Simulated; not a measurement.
This geometry of C2H6ClIn + H2 (12 atoms, charge 0, multiplicity 1) is a first-order saddle point.

The calculation used an electronic-structure code, RKS PBE0-D4/def2-SVP.

```xyz
12
Properties=species:S:1:pos:R:3
In 0.015 0.534 -0.435
Cl 0.017 0.032 2.362
C 2.011 0.019 -1.048
H 2.109 -1.072 -1.144
H 2.229 0.479 -2.024
H 2.734 0.387 -0.308
C -1.990 0.041 -1.035
H -2.276 -0.922 -0.584
H -2.685 0.818 -0.690
H -2.056 -0.048 -2.129
H 0.034 2.045 0.683
H 0.028 1.287 1.632
```

Problem. Which two structures does it join? (They come from a converged band through this point; their orientation in space is the band's.)

Solution. Bonds broken: In1–Cl2, H11–H12. Bonds formed: In1–H11, Cl2–H12. C2H6ClIn + H2 becomes C2H7In + ClH.

First end point:

```xyz
12
Properties=species:S:1:pos:R:3
In 0.002 -0.183 -0.224
Cl -0.005 -0.745 2.104
C 2.010 -0.045 -0.970
H 2.422 -1.060 -1.071
H 2.047 0.457 -1.946
H 2.621 0.508 -0.243
C -2.002 -0.020 -0.974
H -2.540 -0.953 -0.757
H -2.508 0.802 -0.447
H -2.021 0.172 -2.055
H 0.081 2.551 0.618
H 0.063 2.116 1.246
```

Last end point:

```xyz
12
Properties=species:S:1:pos:R:3
In 0.021 0.791 -0.449
Cl 0.011 -0.082 2.503
C 1.935 0.027 -1.105
H 1.948 -1.071 -1.039
H 2.110 0.305 -2.156
H 2.754 0.433 -0.495
C -1.910 0.058 -1.095
H -2.154 -0.852 -0.523
H -2.697 0.803 -0.916
H -1.896 -0.205 -2.163
H 0.034 2.226 0.604
H 0.016 1.168 2.112
```

Problem. How far does it lie above each of them?

Solution. 112.3 kJ/mol above the first and 5.7 kJ/mol above the second. This is the barrier of this one path; another mechanism may lie lower. The orbitals stay closed-shell, which can raise the energy where a bond breaks towards radicals; this wasn't checked here.

Run time: 89 s on 4 threads of Arm Neoverse V1, on a shared host, peak memory 0.3 GiB.
